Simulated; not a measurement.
C$_{2}$H$_{3}$ClFSi (`C=C[Si](F)Cl`) radical, relaxed with UKS PBE0-D4/def2-TZVP from a PBE-D4/def2-SVP geometry. The force threshold is 0.005 eV/Å; the program also tests the step.

Charge 0, multiplicity 2.

Start:

```xyz
8

C     1.012    0.143    0.884
C     0.578   -0.072   -0.377
Si   -1.162   -0.604   -0.794
F    -1.670    0.206   -2.131
Cl   -2.441   -0.142    0.790
H     0.329    0.084    1.748
H     2.063    0.401    1.100
H     1.292   -0.015   -1.220
```

Problem. By how much does the energy fall, and how many steps does the optimiser take? (Estimate.)

Solution. The program gave: 0.07 eV, in 8 steps, 1 of them rejected.

Problem. Which bonds change most? (Estimate.)

Solution. The calculation gave: Si3–F4 from 1.644 to 1.599 Å; Si3–Cl5 from 2.087 to 2.052 Å; C2–Si3 from 1.867 to 1.846 Å; C1–C2 from 1.350 to 1.331 Å.

Problem. Give the relaxed structure. (An estimate is asked.)

Solution. Computed: 
```xyz
8

C     1.003    0.142    0.870
C     0.571   -0.071   -0.371
Si   -1.153   -0.590   -0.781
F    -1.642    0.197   -2.084
Cl   -2.431   -0.143    0.761
H     0.338    0.083    1.726
H     2.039    0.394    1.079
H     1.275   -0.013   -1.200
```

Wall times of runs on this molecule (8 atoms): PBE0-D4/def2-SVP single point, 1.3 s; PBE0-D4/def2-TZVP relaxation, 40 s; PBE0-D4/def2-TZVP vibrational analysis, 80 s. They ran on 4 threads of Intel Xeon Platinum 8488C. The hosts were shared with other jobs. The program was a development build.
